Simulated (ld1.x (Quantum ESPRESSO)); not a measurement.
## hafnium: PAW pseudisation with PBE, scalar-relativistic reference atom.

The input file (ld1.x (Quantum ESPRESSO) 7.5):

```
&input
   title='Hf', zed=72., rel=1, dft='PBE', iswitch=3,
   config='[Xe] 4f14 5d2 6s2 6p0',
   nld=3, rlderiv=2.30, eminld=-7.0, emaxld=5.0, deld=0.02
 /
 &inputp
   pseudotype=3, lpaw=.true., tm=.true., lloc=-2, rcloc=1.60,
   nlcc=.true., new_core_ps=.true.,
   which_augfun='PSQ', rmatch_augfun_nc=.true.,
   file_pseudopw='Hf.UPF', file_wfcaegen='ae.wfc', file_wfcncgen='nc.wfc', file_beta='beta', file_chi='chi', file_wfcusgen='us.wfc'
 /
6
5S  1  0   2.00   0.00  1.85  2.05  0.0
6S  2  0   2.00   0.00  1.85  2.05  0.0
5P  2  1   6.00   0.00  1.75  2.10  0.0
6P  3  1   0.00   0.00  1.75  2.10  0.0
5D  3  2   2.00   0.00  1.50  2.00  0.0
5D  3  2   0.00   0.45  1.50  2.00  0.0
 &test
   configts(1)='5s2 5p6 5d2 6s2 6p0'
 /
```

Command:

```bash
ld1.x < Hf.in > Hf.out
```

Resulting log (shortened: banner, matrices, multipoles, cross overlaps and the repeated all-electron block are left out):

```
Program LD1 v.7.5
     --------------------------- All-electron run ----------------------------

     Hf
     scalar relativistic calculation

     atomic number is 72.00
     dft =PBE   lsd =0 sic =0 latt =0  beta=0.20 tr2=1.0E-14
     Exchange-correlation= PBE
                           (   1   4   3   4   0   0   0)
     mesh =1271 r(mesh) =  99.31870 a.u. xmin = -7.00 dx = 0.01250
     1 Ry =  13.60569312 eV, c = 137.03599908

     n l     nl                  e(Ry)          e(Ha)          e(eV)
     1 0     1S 1( 2.00)     -4798.6110     -2399.3055    -65288.4286
     2 0     2S 1( 2.00)      -820.6457      -410.3228    -11165.4529
     2 1     2P 1( 6.00)      -720.5158      -360.2579     -9803.1172
     3 0     3S 1( 2.00)      -186.9869       -93.4935     -2544.0869
     3 1     3P 1( 6.00)      -157.0786       -78.5393     -2137.1631
     4 0     4S 1( 2.00)       -37.6716       -18.8358      -512.5485
     4 1     4P 1( 6.00)       -27.8617       -13.9309      -379.0778
     3 2     3D 1(10.00)      -121.7032       -60.8516     -1655.8558
     5 0     5S 1( 2.00)        -4.9256        -2.4628       -67.0155
     5 1     5P 1( 6.00)        -2.6146        -1.3073       -35.5735
     4 2     4D 1(10.00)       -15.1900        -7.5950      -206.6705
     4 3     4F 1(14.00)        -1.2373        -0.6187       -16.8347
     5 2     5D 1( 2.00)        -0.1976        -0.0988        -2.6887
     6 0     6S 1( 2.00)        -0.3754        -0.1877        -5.1082
     6 1     6P 1( 0.00)        -0.1026        -0.0513        -1.3962

     final scf error:  9.5E-15 reached in  28 iterations

     Etot =  -30156.442974 Ry,  -15078.221487 Ha, -410299.308785 eV

     Ekin =   33046.727666 Ry,   16523.363833 Ha,  449623.635342 eV
     Encl =  -74400.522534 Ry,  -37200.261267 Ha,-1012270.677782 eV
     Eh   =   11812.508265 Ry,    5906.254132 Ha,  160717.362466 eV
     Exc  =    -615.156371 Ry,    -307.578186 Ha,   -8369.628810 eV

     normalization and overlap integrals

     s(1S/1S) =  1.000000  <r> =   0.0190  <r2> =    0.0005  r(max) =   0.0120
     s(2S/2S) =  1.000000  <r> =   0.0804  <r2> =    0.0076  r(max) =   0.0679
     s(2P/2P) =  1.000000  <r> =   0.0717  <r2> =    0.0063  r(max) =   0.0556
     s(3S/3S) =  1.000000  <r> =   0.2086  <r2> =    0.0498  r(max) =   0.1917
     s(3P/3P) =  1.000000  <r> =   0.2085  <r2> =    0.0504  r(max) =   0.1893
     s(4S/4S) =  1.000000  <r> =   0.4682  <r2> =    0.2475  r(max) =   0.4375
     s(4P/4P) =  1.000000  <r> =   0.4976  <r2> =    0.2818  r(max) =   0.4599
     s(3D/3D) =  1.000000  <r> =   0.1890  <r2> =    0.0419  r(max) =   0.1550
     s(5S/5S) =  1.000000  <r> =   1.1348  <r2> =    1.4495  r(max) =   1.0109
     s(5P/5P) =  1.000000  <r> =   1.3423  <r2> =    2.0507  r(max) =   1.1599
     s(4D/4D) =  1.000000  <r> =   0.5352  <r2> =    0.3323  r(max) =   0.4716
     s(4F/4F) =  1.000000  <r> =   0.6773  <r2> =    0.5953  r(max) =   0.4542
     s(5D/5D) =  1.000000  <r> =   2.5139  <r2> =    7.9530  r(max) =   1.6876
     s(6S/6S) =  1.000000  <r> =   3.4500  <r2> =   13.5887  r(max) =   2.8888
     s(6P/6P) =  1.000000  <r> =   5.1293  <r2> =   30.7367  r(max) =   4.0484

     ------------------------ End of All-electron run ------------------------

     --------------------- Generating PAW atomic setup --------------------

      Generating local potential from pseudized AE potential:
      Matching radius rcloc =   1.6000
      Enforcing V''(0)=0 (lloc=-2)

      Local pseudo, rcloc= 1.605 Estimated cut-off energy=    12.36 Ry

      Computing core charge for nlcc:

       r > 0.90 : true rho core
      Core charge pseudized with two Bessel functions
      Integrated core pseudo-charge :  27.39
      Wfc-us  5S rcutus= 2.061  Estimated cut-off energy=    13.39 Ry
      Wfc-us  6S rcutus= 2.061  Estimated cut-off energy=    27.28 Ry
      Wfc-us  5P rcutus= 2.113  Estimated cut-off energy=    19.09 Ry
      Wfc-us  6P rcutus= 2.113  Estimated cut-off energy=    35.20 Ry
      Wfc-us  5D rcutus= 2.010  Estimated cut-off energy=    27.83 Ry
      Wfc-us  5D rcutus= 2.010  Estimated cut-off energy=    29.65 Ry

     Required augmentation: PSQ   radius:    2.100000

     Q pseudized with Bessel functions
     Expected ecutrho=     221.3020 due to l1=  2   l2=  2

     Estimated PAW energy = -695.680757 Ryd

     ------------------- End of pseudopotential generation -------------------

     Computing logarithmic derivative in   2.29241
     Computing logarithmic derivative in   2.29241
     Computing the partial wave expansion
     R is outside the sphere for l=    0 j= 0.00
     R is outside the sphere for l=    0 j= 0.00
     R is outside the sphere for l=    1 j= 0.00
     R is outside the sphere for l=    1 j= 0.00
     R is outside the sphere for l=    2 j= 0.00
     R is outside the sphere for l=    2 j= 0.00

     ---------------------- Testing the pseudopotential ----------------------

     Hf
     scalar relativistic calculation

     atomic number is 72.00   valence charge is 12.00
     dft = SLA  PW   PBX  PBC   lsd =0 sic =0 latt =0  beta=0.20 tr2=1.0E-14
     mesh =1271 r(mesh) =  99.31870 xmin = -7.00 dx = 0.01250

     n l     nl             e AE (Ry)        e PS (Ry)    De AE-PS (Ry)
     1 0     5S   1( 2.00)       -4.92555       -4.92550       -0.00005
     2 1     5P   1( 6.00)       -2.61460       -2.61456       -0.00004
     3 2     5D   1( 2.00)       -0.19761       -0.19760       -0.00001
     2 0     6S   1( 2.00)       -0.37544       -0.37544       -0.00001
     3 1     6P   1( 0.00)       -0.10262       -0.10275        0.00013

     eps = 8.9E-15  iter =  8

     Etot =  -30156.442974 Ry,  -15078.221487 Ha, -410299.308785 eV
     Etotps =  -695.680751 Ry,    -347.840375 Ha,   -9465.218807 eV

     Ekin =     199.677086 Ry,      99.838543 Ha,    2716.745157 eV
     Encl =    -355.243031 Ry,    -177.621516 Ha,   -4833.327665 eV
     Ehrt =      75.041760 Ry,      37.520880 Ha,    1020.995152 eV
     Ecxc =    -615.156565 Ry,    -307.578283 Ha,   -8369.631452 eV
     (Ecc =     -92.457696 Ry,     -46.228848 Ha,   -1257.951034 eV)

     ---------------------- End of pseudopotential test ----------------------
```

The ghost test of this file was not conclusive. Its overlap operator is not positive definite in a basis up to 400 Ry (lowest eigenvalue p -0.26), so the file is unfit for use: the generalised eigenproblem breaks down once the basis is large enough, and its test numbers describe a broken file.

Generation and configuration tests took about 1.3 s on one core of a shared server CPU.
